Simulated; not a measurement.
Complexes of Ru with 6 d electrons: PBE-D4/def2-SVP single points on relaxed structures, gas phase. Core potentials for Ru, no spin–orbit coupling. Binding counts from free atoms in the multiplicity of their measured ground term, without zero-point energy. Singlets are spin-restricted. Names give formal oxidation states. The structures are stationary points that may keep the symmetry of their start. Remarks come from the PBE and PBE0 runs and from stability tests at other levels; not every state was tested.

Problem. Estimate the order by binding per atom (eV), lowest first.
A. cis-RuBr2(CO)4 (RuC4Br2O4) (singlet)
B. Ru(C5H4NH2)2 (C10H12N2Ru) (singlet)
C. RuCp(CO)2Et (C9H10O2Ru) (singlet)
D. RuCp2 (C10H10Ru) (singlet)
E. cis-Ru(CN)2(CO)4 (RuC6N2O4) (singlet)

Solution. B (5.00), C (5.11), D (5.21), A (5.71), E (6.32).

In full:

```
                             species  atoms    state            geometry  HOMO (eV)  LUMO (eV)  gap (eV)  binding per atom (eV)  lowest of the spins relaxed  point group (within 0.1 Å)                        remarks
                    RuCp2 (C10H10Ru)     21  singlet     PBE-D4/def2-SVP      -4.60      -0.63      3.97                   5.21                            –                          D5                              –
           Ru(C5H4NH2)2 (C10H12N2Ru)     25  singlet     PBE-D4/def2-SVP      -3.73      -0.14      3.59                   5.00  singlet, of singlet/triplet                         C2h                              –
           Ru(C5H4vinyl)2 (C14H14Ru)     29  singlet    PBE0-D4/def2-SVP      -4.70      -1.38      3.32                   5.18  singlet, of singlet/triplet                          C2  restricted SCF unstable in HF
  Ru(C5H4Me)(CO)2(COMe) (C10H10O3Ru)     24  singlet     PBE-D4/def2-SVP      -4.83      -1.85      2.99                   5.24                            –                           –                              –
             RuCp(CO)2Et (C9H10O2Ru)     22  singlet     PBE-D4/def2-SVP      -5.49      -1.70      3.80                   5.11                            –                           –                              –
         cis-Ru(CN)2(CO)4 (RuC6N2O4)     13  singlet     PBE-D4/def2-SVP      -7.31      -3.58      3.73                   6.32                            –                         C2v                              –
     Ru(C5H4Me)(CO)2(SH) (C8H8O2RuS)     20  singlet     PBE-D4/def2-SVP      -4.40      -2.13      2.27                   5.16                            –                           –                              –
trans-Ru(SiCl3)2(CO)4 (Si2RuC4Cl6O4)     17  singlet  r2SCAN-D4/def2-SVP      -6.50      -3.33      3.17                   5.13                            –                          Ci                              –
          cis-RuBr2(CO)4 (RuC4Br2O4)     11  singlet     PBE-D4/def2-SVP      -6.17      -3.53      2.64                   5.71                            –                         C2v                              –
    RuCp(cyclohexadienyl) (C11H12Ru)     24  singlet     PBE-D4/def2-SVP      -4.45      -0.69      3.76                   5.09                            –                           –              no other spin run
```

The gap (eV) runs from 2.27 (Ru(C5H4Me)(CO)2(SH)) to 3.97 (RuCp2).

Cost: 34 of the runs behind this (inputs of 11 to 29 atoms) took 2.8 s to 2.3 min of wall time each (median 12 s), on 2 to 4 threads of various AMD EPYC, Arm Neoverse and Intel Xeon processors, plus one NVIDIA H100 GPU for 19 of the runs. For example: PBE-D4/def2-SVP single point (14 runs, 11 to 29 atoms), 3.2 to 30 s each on 2 to 4 threads, plus one NVIDIA H100 GPU for 5 of the runs; PBE0-D4/def2-SVP single point (29 atoms), 13 s on 4 threads; PBE-D4/def2-SVP relaxation (8 runs, 11 to 25 atoms), 12 to 32 s each on 2 to 4 threads, plus one NVIDIA H100 GPU for 6 of the runs; r2SCAN-D4/def2-SVP relaxation (17 atoms), 37 s on one NVIDIA H100 GPU, with 2 threads; PBE0-D4/def2-SVP relaxation (29 atoms), 2.3 min on 4 threads. Launch command of the longest: `dft run in.yaml --threads 4 --pin off --events-out ev --progress --plain --max-ram 6963MiB`. Each time covers all that its run computed. The hosts and some GPUs were shared, and the program was a development build.
